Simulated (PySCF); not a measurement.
RuCp(CO)2(SH), C7H6O2RuS (singlet state).
Cartesian coordinates in Å at the PBE0-D3(BJ)/def2-SVP level; atoms count from 1:
```xyz
17
C7H6O2RuS angstrom
Ru    -0.0860    0.1114   -0.6007
C      0.8030   -0.9171    1.1921
C     -0.6129   -0.9383    1.3451
C     -1.0844    0.3959    1.4086
C      0.0541    1.2678    1.3022
C      1.2133    0.4568    1.1772
H      1.4541   -1.7871    1.1339
H     -1.2385   -1.8291    1.3364
H     -2.1208    0.7050    1.5306
H      0.0363    2.3556    1.3462
H      2.2376    0.8181    1.0948
C      1.2501    0.0455   -1.8853
O      2.0952    0.0008   -2.6576
C     -1.0349    1.3308   -1.6420
O     -1.6181    2.1035   -2.2529
S     -1.2155   -1.6493   -1.7827
H     -0.1612   -2.4710   -1.9856
```

Theory: PBE0-D3(BJ)/def2-SVP geometry optimisation, gas phase, def2 core potentials past Kr in PySCF.

Take the most abundant isotopes and a rigid rotor. The values belong to one conformer.

Problem. What are A, B and C (MHz)?

Solution. Ia = 487.07, Ib = 662.67, Ic = 672.75 u·Å²; 505379 MHz·u·Å²/I gives A = 1038, B = 762.6, C = 751.2 MHz.

Problem. Classify the top.

Solution. A near-prolate asymmetric top: κ = (2 × 762.6 − 1038 − 751.2)/(1038 − 751.2) = -0.92.

Problem. Is it planar, by Δ = Ic − Ia − Ib?

Solution. Not planar: Δ = Ic − Ia − Ib = -477.00 u·Å². For a rigid frame Δ = −2 Σ m c², so Σ m c² = 238.50 u·Å² lies off the ab plane: 16.19 from hydrogen and 222.31 from heavier atoms. The atom farthest from that plane is 2.22 Å away.

Problem. List the rotational levels J(Ka,Kc) to J = 4 (MHz).

Solution. Above 0(0,0):
J = 1: 1(0,1) 1514, 1(1,1) 1789, 1(1,0) 1800
J = 2: 2(0,2) 4541, 2(1,2) 4805, 2(1,1) 4839, 2(2,1) 5664, 2(2,0) 5665
J = 3: 3(0,3) 9081, 3(1,3) 9329, 3(1,2) 9398, 3(2,2) 10206, 3(2,1) 10207, 3(3,1) 11609, 3(3,0) 11609
J = 4: 4(0,4) 15133, 4(1,4) 15361, 4(1,3) 15475, 4(2,3) 16261, 4(2,2) 16266, 4(3,2) 17665, 4(3,1) 17665, 4(4,1) 19629, 4(4,0) 19629
Those of J = 1 are B + C, A + C and A + B.

Problem. Predict some low-J microwave lines.

Solution. The dipole components are |μa| = 4.41 D, |μb| = 0.24 D, |μc| = 1.72 D. Intensities carry the squares of the components, which stand as 1.00 : 0.00 : 0.15 (a : b : c). Some lines, for components of 0.1 D or more:

| type | branch | J(Ka,Kc) | MHz | lower level (cm⁻¹) |
| --- | --- | --- | --- | --- |
| b | Q | 4(2,2) ← 4(1,3) | 791 | 0.516 |
| b | Q | 2(2,0) ← 2(1,1) | 825 | 0.161 |
| b | Q | 2(2,1) ← 2(1,2) | 859 | 0.160 |
| c | Q | 4(4,1) ← 4(3,1) | 1964 | 0.589 |
| c | R | 2(1,1) ← 1(0,1) | 3326 | 0.050 |
| b | R | 3(1,2) ← 2(2,1) | 3734 | 0.189 |
| b | R | 3(0,3) ← 2(1,2) | 4276 | 0.160 |
| a | R | 3(1,3) ← 2(1,2) | 4524 | 0.160 |
| b | R | 3(2,2) ← 2(1,1) | 5366 | 0.161 |
| c | R | 3(2,1) ← 2(1,1) | 5368 | 0.161 |
| c | R | 3(3,1) ← 2(2,1) | 5945 | 0.189 |
| b | R | 3(3,0) ← 2(2,1) | 5945 | 0.189 |
| a | R | 4(3,2) ← 3(3,1) | 6056 | 0.387 |
| a | R | 4(1,3) ← 3(1,2) | 6078 | 0.313 |
| c | R | 4(1,3) ← 3(0,3) | 6394 | 0.303 |
| b | R | 4(2,3) ← 3(1,2) | 6863 | 0.313 |
| c | R | 4(2,3) ← 3(1,3) | 6932 | 0.311 |
| b | R | 4(4,1) ← 3(3,0) | 8020 | 0.387 |

Problem. Estimate the classical rotational partition function at 10 K, 298.15 K and 500 K.

Solution. Point group C1, symmetry number σ = 1; q = (√π/σ)·√((kT/h)³/(ABC)), k/h = 20836.6 MHz/K: 6910 at 10 K, 1130000 at 298.15 K, 2440000 at 500 K.

PBE0-D3(BJ)/def2-SVP frequencies: not computed here. No vibrational averaging or centrifugal distortion is included, and the geometry carries the error of its method.

The PBE0-D3(BJ)/def2-SVP geometry optimisation behind this (17 atoms in its input) took 9.3 min of wall time on one thread of Arm Neoverse V2, with a peak memory of 1.2 GiB. The host was shared with other jobs.
